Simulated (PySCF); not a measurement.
## Distorted geometries of Pm(CH3)3

Pm(CH3)3 (singlet in the valence; each metal's 4f electrons, 4 of them, lie in its core potential, out of spins and levels). PySCF 2.14.0, RKS BP86, Pm lcecp-1-SVP with ECP50, C def2-SVP, H def2-SVP; non-relativistic Hamiltonian with scalar-relativistic core potentials where named; density fitting; no spin-orbit coupling. Relaxed geometry:

```xyz
13

Pm    0.0000    0.0000    0.9637
C     2.2155   -0.0024   -0.0330
H     2.2671    0.7218   -0.8805
H     3.0303    0.2853    0.6763
H     2.4865   -1.0025   -0.4467
C    -1.1057    1.9199   -0.0330
H    -1.7587    1.6024   -0.8805
H    -1.7622    2.4816    0.6763
H    -0.3750    2.6546   -0.4467
C    -1.1098   -1.9175   -0.0330
H    -0.5084   -2.3243   -0.8805
H    -1.2680   -2.7669    0.6763
H    -2.1115   -1.6521   -0.4467
```

Task: Order these distorted geometries by energy above the relaxed one, lowest first.
A.
```xyz
13

Pm   -0.0096    0.0032    0.9776
C     2.3231    0.0241   -0.1326
H     2.2138    0.7918   -0.9265
H     2.8596    0.3925    0.7111
H     2.4224   -1.0157   -0.3838
C    -1.1428    1.7147    0.1565
H    -1.7306    1.6662   -0.7791
H    -1.7748    2.4427    0.5131
H    -0.2012    2.6565   -0.3709
C    -1.0350   -1.9566   -0.0130
H    -0.5272   -2.2895   -0.9092
H    -1.2762   -2.8240    0.5916
H    -2.1216   -1.6058   -0.5226
```
B.
```xyz
13

Pm   -0.0588    0.0654    0.8655
C     2.2403    0.0857   -0.0450
H     2.1506    0.7058   -0.7610
H     3.0332    0.1620    0.6841
H     2.4019   -1.0761   -0.4928
C    -1.1225    1.8497    0.0245
H    -1.7469    1.5303   -0.8862
H    -1.7217    2.5244    0.6345
H    -0.4710    2.6901   -0.3484
C    -1.0487   -1.7848   -0.0832
H    -0.5708   -2.3498   -0.9960
H    -1.1157   -2.7917    0.7268
H    -1.9697   -1.6109   -0.4105
```
C.
```xyz
13

Pm    0.0377   -0.0369    0.9504
C     2.1870   -0.0388   -0.0614
H     2.2794    0.7402   -0.8668
H     3.0698    0.2488    0.7021
H     2.5395   -1.0082   -0.4575
C    -1.1420    1.9379   -0.0212
H    -1.7544    1.6268   -0.8524
H    -1.8038    2.5211    0.6823
H    -0.3512    2.6572   -0.4450
C    -1.1206   -1.9005   -0.0073
H    -0.5236   -2.3237   -0.9129
H    -1.2658   -2.7325    0.6703
H    -2.1520   -1.6912   -0.4684
```

Result: C (0.26 eV), A (2.02 eV), B (2.05 eV).

Task: Which forces (eV/Å) act in the one that lies 2.05 eV up?

Result: 
```
Pm   1.90 -0.93  1.67
C   -0.59 -8.50  4.83
H    0.07  5.37 -6.08
H    0.88  0.66  0.40
H   -0.49  2.66  0.77
C   -0.62  1.86 -2.04
H    0.32  0.33  0.72
H   -1.15  0.04  0.77
H    0.43 -0.52 -0.41
C    4.80 -5.27  1.46
H   -0.27  0.89  1.11
H    0.00  2.55 -1.72
H   -5.28  0.86 -1.49
```
Forces carry noise of the integration grid, about 0.01 to 0.03 eV/Å.

An lcecp potential fixes the number of 4f electrons, so in runs with it no electron can move into or out of that shell.

Run times: 4 timed runs behind this (inputs of 13 atoms) took 7.3 s to 2.3 min of wall time each, on 2 threads of Arm Neoverse V1. The hosts were shared with other jobs, which can slow a run.
